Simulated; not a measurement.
A short molecular-dynamics run on C$_{3}$H$_{9}$FGe (`[CH3][Ge]([CH3])([CH3])[F]`).

```yaml
crystal:
  periodic: [false, false, false]
  atoms:
    - {symbol: C, position_ang: [-1.797539, 0.512322, 0.204066]}
    - {symbol: Ge, position_ang: [0.088507, 0.294111, -0.207440]}
    - {symbol: C, position_ang: [1.237057, 0.409909, 1.355117]}
    - {symbol: C, position_ang: [0.460516, -1.250528, -1.325380]}
    - {symbol: F, position_ang: [0.509375, 1.688344, -1.193160]}
    - {symbol: H, position_ang: [-1.958216, 1.444834, 0.746686]}
    - {symbol: H, position_ang: [-2.154260, -0.315596, 0.820371]}
    - {symbol: H, position_ang: [-2.382256, 0.538418, -0.716400]}
    - {symbol: H, position_ang: [1.054813, 1.344861, 1.886615]}
    - {symbol: H, position_ang: [2.285109, 0.377386, 1.054529]}
    - {symbol: H, position_ang: [1.043664, -0.421622, 2.036067]}
    - {symbol: H, position_ang: [0.232111, -2.175105, -0.791043]}
    - {symbol: H, position_ang: [1.513611, -1.263497, -1.609391]}
    - {symbol: H, position_ang: [-0.145393, -1.213237, -2.231638]}
basis:
  gaussian: {orbitals: def2-SVP}
hamiltonian: {xc: {name: r2SCAN}, dispersion: d3bjatm}
md: {timestep: 1 fs, n_steps: 50, ensemble: nvt_langevin, temperature: 700, initial_velocities: maxwell_boltzmann, friction: 0.01, seed: 80}
```

```sh
$ dft run in.yaml --threads 4 --pin off --events-out ev --progress --plain --max-ram 11315MiB
```

```tsv
step	time (fs)	potential energy (eV)	kinetic (eV)	T (K)	conserved (eV)
0	0.0	-62479.9443	1.1763	650	–
1	1.0	-62479.7899	0.9976	551	–
2	2.0	-62479.5055	0.8230	455	–
3	3.0	-62479.4077	0.7953	439	–
4	4.0	-62479.4523	0.7782	430	–
5	5.0	-62479.4421	0.8069	446	–
6	6.0	-62479.3109	0.6764	374	–
7	7.0	-62479.1201	0.5072	280	–
8	8.0	-62479.0213	0.3554	196	–
9	9.0	-62479.1538	0.5254	290	–
10	10.0	-62479.3888	0.7578	419	–
11	11.0	-62479.4772	0.7822	432	–
12	12.0	-62479.3194	0.6136	339	–
13	13.0	-62479.1263	0.4006	221	–
14	14.0	-62479.1685	0.4492	248	–
15	15.0	-62479.3515	0.7036	389	–
16	16.0	-62479.4040	0.8217	454	–
17	17.0	-62479.2997	0.7299	403	–
18	18.0	-62479.1735	0.7010	387	–
19	19.0	-62479.1313	0.6490	359	–
20	20.0	-62479.2621	0.7856	434	–
21	21.0	-62479.5175	1.0975	606	–
22	22.0	-62479.6668	1.2682	701	–
23	23.0	-62479.5435	1.1965	661	–
24	24.0	-62479.2506	0.8729	482	–
25	25.0	-62479.1684	0.7867	435	–
26	26.0	-62479.2889	0.8348	461	–
27	27.0	-62479.3103	0.8857	489	–
28	28.0	-62479.1941	0.7735	427	–
29	29.0	-62479.0357	0.6111	338	–
30	30.0	-62478.9587	0.5665	313	–
31	31.0	-62479.0244	0.6206	343	–
32	32.0	-62479.1990	0.8762	484	–
33	33.0	-62479.3070	0.9130	505	–
34	34.0	-62479.2210	0.8709	481	–
35	35.0	-62479.0708	0.6628	366	–
36	36.0	-62479.1363	0.7619	421	–
37	37.0	-62479.2810	0.8800	486	–
38	38.0	-62479.2583	0.9767	540	–
39	39.0	-62479.0770	0.7555	417	–
40	40.0	-62478.9324	0.5549	307	–
41	41.0	-62478.9553	0.5903	326	–
42	42.0	-62479.0856	0.7576	419	–
43	43.0	-62479.2057	0.9024	499	–
44	44.0	-62479.2328	1.0094	558	–
45	45.0	-62479.0815	0.8258	456	–
46	46.0	-62478.9104	0.7339	406	–
47	47.0	-62479.0690	0.8967	496	–
48	48.0	-62479.3285	1.1783	651	–
49	49.0	-62479.2756	1.0922	604	–
50	50.0	-62479.0077	0.8899	492	–
```

Velocities are drawn at the set temperature; a run this short doesn't reach equilibrium.

Frames (Å, forces in eV/Å):

```xyz
14
time=0.0 fs
C    -1.798    0.512    0.204    0.350   -0.075   -0.055
Ge    0.089    0.294   -0.207   -0.006   -0.020    0.014
C     1.237    0.410    1.355   -0.230   -0.056   -0.275
C     0.461   -1.251   -1.325   -0.081    0.261    0.237
F     0.509    1.688   -1.193    0.023    0.078   -0.055
H    -1.958    1.445    0.747   -0.051    0.277    0.161
H    -2.154   -0.316    0.820   -0.115   -0.234    0.178
H    -2.382    0.538   -0.716   -0.177    0.009   -0.272
H     1.055    1.345    1.887   -0.051    0.277    0.160
H     2.285    0.377    1.055    0.312   -0.008   -0.086
H     1.044   -0.422    2.036   -0.047   -0.236    0.205
H     0.232   -2.175   -0.791   -0.063   -0.274    0.144
H     1.514   -1.263   -1.609    0.312   -0.007   -0.087
H    -0.145   -1.213   -2.232   -0.178    0.009   -0.271
14
time=4.0 fs
C    -1.812    0.520    0.231    0.300    0.462    2.376
Ge    0.091    0.296   -0.207   -0.760    0.232   -0.156
C     1.260    0.408    1.347   -1.437    0.728    1.625
C     0.435   -1.233   -1.353    1.848    1.003   -0.021
F     0.525    1.664   -1.200    0.129    0.487   -0.201
H    -2.025    1.468    0.861    0.380   -1.091   -1.219
H    -2.105   -0.307    0.950    0.097    0.443   -0.891
H    -2.404    0.492   -0.677   -0.440    0.016   -0.279
H     0.888    1.307    1.996    1.036   -0.852   -1.443
H     2.330    0.460    1.034   -0.527   -0.074    0.630
H     0.968   -0.390    2.095    0.868    0.035   -0.901
H     0.239   -2.058   -0.703   -0.010   -1.285    0.454
H     1.561   -1.151   -1.539   -1.229   -0.416    0.082
H    -0.079   -1.371   -2.307   -0.255    0.311   -0.056
14
time=8.0 fs
C    -1.820    0.525    0.271    0.704   -1.153   -2.402
Ge    0.092    0.298   -0.212   -1.426    0.174    0.066
C     1.258    0.400    1.354   -0.408   -0.458   -1.182
C     0.426   -1.203   -1.368   -2.034   -2.825    1.599
F     0.543    1.639   -1.213    0.236    0.863   -0.317
H    -2.029    1.372    0.852   -0.347    2.028    0.599
H    -2.060   -0.267    0.940   -0.382   -1.413    0.665
H    -2.472    0.422   -0.659    0.659    0.341    1.096
H     0.851    1.190    1.938    0.015    1.820    0.353
H     2.317    0.504    1.074   -0.127   -0.002    0.386
H     1.023   -0.379    2.052    0.392   -1.455    0.262
H     0.234   -2.104   -0.556    0.542    1.654   -2.191
H     1.474   -1.098   -1.446    1.836   -0.345   -0.492
H    -0.035   -1.482   -2.384    0.340    0.771    1.559
14
time=12.0 fs
C    -1.820    0.507    0.295    0.276    0.024    1.338
Ge    0.092    0.300   -0.216   -1.315   -0.150    0.026
C     1.246    0.379    1.351   -0.976   -0.345    0.486
C     0.407   -1.211   -1.358    3.152    2.098    0.858
F     0.559    1.620   -1.224    0.235    1.081   -0.378
H    -2.096    1.445    0.885    0.444   -0.921   -0.796
H    -2.058   -0.367    0.971    0.130    0.600   -0.480
H    -2.456    0.406   -0.589   -0.139    0.136   -0.198
H     0.838    1.266    1.877    0.310   -0.265    0.185
H     2.297    0.522    1.166    0.704    0.267   -0.432
H     1.173   -0.519    2.010   -0.256    0.430   -0.252
H     0.280   -1.977   -0.682   -0.416   -2.685    1.596
H     1.542   -1.106   -1.428   -1.009   -0.318   -0.230
H     0.050   -1.472   -2.306   -1.141    0.049   -1.723
14
time=16.0 fs
C    -1.815    0.487    0.343    0.339   -0.158   -0.556
Ge    0.091    0.301   -0.221   -1.171   -0.314    0.434
C     1.231    0.351    1.353    1.005    0.392    0.550
C     0.414   -1.213   -1.345    0.583   -1.872    0.321
F     0.574    1.611   -1.237    0.148    0.982   -0.333
H    -2.125    1.403    0.873    0.378   -0.078    0.095
H    -2.030   -0.400    0.972   -0.080    0.221   -0.087
H    -2.446    0.434   -0.566    0.101   -0.141    0.162
H     0.857    1.313    1.864    0.530   -1.623    0.070
H     2.334    0.498    1.173   -0.824    0.232   -0.419
H     1.280   -0.621    1.944   -0.850    1.212   -0.149
H     0.262   -2.121   -0.668    0.050    0.691   -0.862
H     1.513   -1.157   -1.468   -0.030   -0.117   -0.103
H     0.008   -1.440   -2.367   -0.178    0.573    0.876
14
time=20.0 fs
C    -1.802    0.466    0.386    0.279   -0.030   -1.607
Ge    0.090    0.304   -0.231   -0.791   -0.642    1.367
C     1.226    0.326    1.372    0.884   -0.351   -2.792
C     0.429   -1.230   -1.333   -1.305   -3.250    0.745
F     0.590    1.604   -1.253    0.060    0.829   -0.336
H    -2.127    1.346    0.920    0.375    0.786    0.542
H    -2.015   -0.393    1.029   -0.158   -0.348   -0.114
H    -2.443    0.490   -0.529    0.164   -0.514    0.465
H     0.911    1.157    1.907   -0.763    1.630    1.803
H     2.274    0.484    1.123    0.398    0.310   -0.418
H     1.259   -0.599    1.876   -0.600   -1.344    1.147
H     0.250   -2.290   -0.722    0.319    2.638   -1.458
H     1.476   -1.214   -1.555    1.246    0.006   -0.118
H    -0.060   -1.336   -2.336   -0.107    0.281    0.775
14
time=24.0 fs
C    -1.789    0.444    0.413   -0.010    1.301    0.626
Ge    0.095    0.304   -0.237   -0.609   -0.791    1.841
C     1.226    0.300    1.375   -1.057    0.372    1.503
C     0.434   -1.271   -1.310    2.670    4.135   -2.065
F     0.618    1.609   -1.273   -0.171    0.226   -0.008
H    -2.074    1.370    1.031    0.826   -0.891   -0.772
H    -2.060   -0.404    1.080    0.252    0.011   -0.515
H    -2.446    0.493   -0.453   -0.480   -0.307   -0.293
H     0.876    1.082    2.168    0.605   -1.002   -1.439
H     2.240    0.536    1.040    0.389   -0.118    0.334
H     1.159   -0.697    1.936    0.286    0.988   -0.927
H     0.270   -2.188   -0.959   -0.740   -4.161    2.354
H     1.547   -1.212   -1.633   -1.594   -0.068    0.352
H    -0.170   -1.226   -2.198   -0.368    0.305   -0.991
14
time=28.0 fs
C    -1.772    0.444    0.440    0.607    0.190   -1.272
Ge    0.101    0.305   -0.243   -0.495   -0.541    2.026
C     1.213    0.287    1.382    0.536    0.657    0.668
C     0.456   -1.281   -1.304   -2.335   -1.656   -0.391
F     0.642    1.625   -1.290   -0.374   -0.318    0.320
H    -1.918    1.314    1.062    0.055    0.751    0.219
H    -2.060   -0.398    1.051    0.243   -0.828    0.339
H    -2.480    0.469   -0.388   -0.364    0.172   -0.282
H     0.921    0.914    2.292    0.220    0.076   -1.443
H     2.256    0.585    1.002   -0.992   -0.753    1.029
H     1.113   -0.717    1.878    0.664    0.182   -0.888
H     0.240   -2.400   -0.944    0.395    2.550   -0.238
H     1.475   -1.217   -1.647    0.669   -0.034   -0.552
H    -0.292   -1.101   -2.154    1.170   -0.449    0.465
14
time=32.0 fs
C    -1.745    0.446    0.439   -0.090   -0.086   -0.670
Ge    0.108    0.308   -0.247   -0.069   -0.351    1.646
C     1.209    0.283    1.389   -0.728    0.204   -1.841
C     0.448   -1.298   -1.306   -0.223   -0.680    0.481
F     0.660    1.634   -1.303   -0.477   -0.531    0.452
H    -1.749    1.306    1.129   -0.305    0.043   -0.193
H    -2.019   -0.453    1.022    0.509   -0.001    0.054
H    -2.545    0.491   -0.326    0.230    0.462    0.119
H     1.007    0.788    2.283   -1.017    1.759    1.349
H     2.177    0.593    1.085    1.635   -0.121   -0.257
H     1.140   -0.717    1.724    0.506   -1.880    0.076
H     0.287   -2.373   -0.889    0.008    1.963   -0.436
H     1.470   -1.223   -1.705   -0.051   -0.059   -0.175
H    -0.279   -1.042   -2.088    0.073   -0.723   -0.605
14
time=36.0 fs
C    -1.723    0.437    0.425    0.085    0.595    0.386
Ge    0.117    0.310   -0.250    0.201   -0.105    0.336
C     1.200    0.276    1.379    0.811   -1.374    1.055
C     0.444   -1.313   -1.315    2.077    4.703   -2.226
F     0.673    1.641   -1.315   -0.523   -0.577    0.594
H    -1.614    1.265    1.189   -0.610   -0.523   -0.708
H    -1.908   -0.489    1.004    0.221    0.057   -0.058
H    -2.603    0.554   -0.245    0.538    0.293    0.158
H     1.001    0.854    2.353   -0.317   -0.801   -1.401
H     2.243    0.541    1.124   -0.046   -0.069   -0.112
H     1.246   -0.890    1.581   -0.112    2.086    0.060
H     0.315   -2.171   -0.799   -0.743   -3.341    1.791
H     1.493   -1.245   -1.779   -1.300   -0.193    0.627
H    -0.272   -1.089   -2.105   -0.282   -0.752   -0.503
14
time=40.0 fs
C    -1.698    0.423    0.410    0.616   -0.496   -0.143
Ge    0.125    0.307   -0.255    0.402    0.206   -0.767
C     1.205    0.258    1.367    2.688   -0.970   -1.557
C     0.455   -1.289   -1.351   -4.265   -1.474    2.715
F     0.677    1.645   -1.315   -0.463   -0.435    0.605
H    -1.537    1.190    1.142   -0.404    0.781    0.844
H    -1.768   -0.531    0.962   -0.264    0.057    0.004
H    -2.608    0.612   -0.157    0.028   -0.008   -0.420
H     0.980    0.833    2.255   -0.470    0.050    0.434
H     2.317    0.458    1.110   -1.521    0.208    0.152
H     1.302   -0.849    1.499   -0.483    0.452    0.740
H     0.239   -2.259   -0.573    0.615    2.421   -2.482
H     1.394   -1.292   -1.765    2.899   -0.281   -1.013
H    -0.304   -1.221   -2.195    0.621   -0.510    0.889
14
time=44.0 fs
C    -1.674    0.406    0.393    1.236    1.065    1.249
Ge    0.134    0.302   -0.263    0.636    0.242   -1.260
C     1.248    0.240    1.337   -2.056    0.436   -0.587
C     0.446   -1.279   -1.367    2.149    0.044   -0.168
F     0.674    1.638   -1.303   -0.325   -0.067    0.422
H    -1.521    1.238    1.131   -0.453   -0.556   -0.092
H    -1.666   -0.539    0.951   -0.606   -0.096    0.254
H    -2.594    0.617   -0.122   -0.440   -0.199   -0.805
H     0.919    0.826    2.194   -0.090    0.106    0.166
H     2.242    0.401    1.105    2.553    1.035   -0.644
H     1.262   -0.795    1.537   -0.342   -1.799    0.920
H     0.266   -2.090   -0.646    0.226   -0.428   -0.231
H     1.538   -1.354   -1.835   -2.123    0.152    1.128
H    -0.267   -1.380   -2.179   -0.365    0.066   -0.353
14
time=48.0 fs
C    -1.638    0.398    0.393   -0.960    0.917    0.512
Ge    0.143    0.295   -0.272    0.745   -0.414   -1.259
C     1.283    0.219    1.293    0.392   -1.293    1.385
C     0.453   -1.270   -1.379    0.264   -0.159   -1.304
F     0.677    1.621   -1.288   -0.161    0.411    0.119
H    -1.549    1.254    1.107   -0.324   -0.462   -0.049
H    -1.649   -0.540    0.989   -0.526    0.292   -0.044
H    -2.599    0.572   -0.185    1.219   -0.492    0.239
H     0.861    0.839    2.158    0.790   -0.431   -1.065
H     2.383    0.443    1.045   -1.470   -0.208    0.529
H     1.192   -0.898    1.682    0.401    1.940   -0.722
H     0.326   -2.080   -0.696   -0.001   -1.182    0.903
H     1.469   -1.409   -1.839   -0.570    0.459    0.446
H    -0.284   -1.513   -2.183    0.201    0.623    0.309
14
time=50.0 fs
C    -1.626    0.404    0.400   -0.660   -1.016   -0.546
Ge    0.148    0.290   -0.278    0.713   -0.917   -0.792
C     1.296    0.198    1.278    1.358   -1.204    0.529
C     0.467   -1.261   -1.394   -4.545   -2.872    2.739
F     0.677    1.611   -1.278   -0.044    0.710   -0.117
H    -1.590    1.218    1.074   -0.175    1.254    1.206
H    -1.664   -0.526    1.006   -0.352    0.236   -0.098
H    -2.544    0.513   -0.215    0.565   -0.226   -0.065
H     0.870    0.811    2.087    0.365    0.428   -0.074
H     2.424    0.469    1.034   -2.207   -0.610    0.684
H     1.182   -0.878    1.729    0.593    1.543   -0.949
H     0.350   -2.212   -0.626    0.314    2.081   -1.596
H     1.372   -1.402   -1.818    3.767   -0.086   -1.486
H    -0.286   -1.541   -2.184    0.310    0.681    0.564
```

Run time 2 min (4 threads of an Arm Neoverse V2 on a shared host); peak host memory 0.61 GiB.
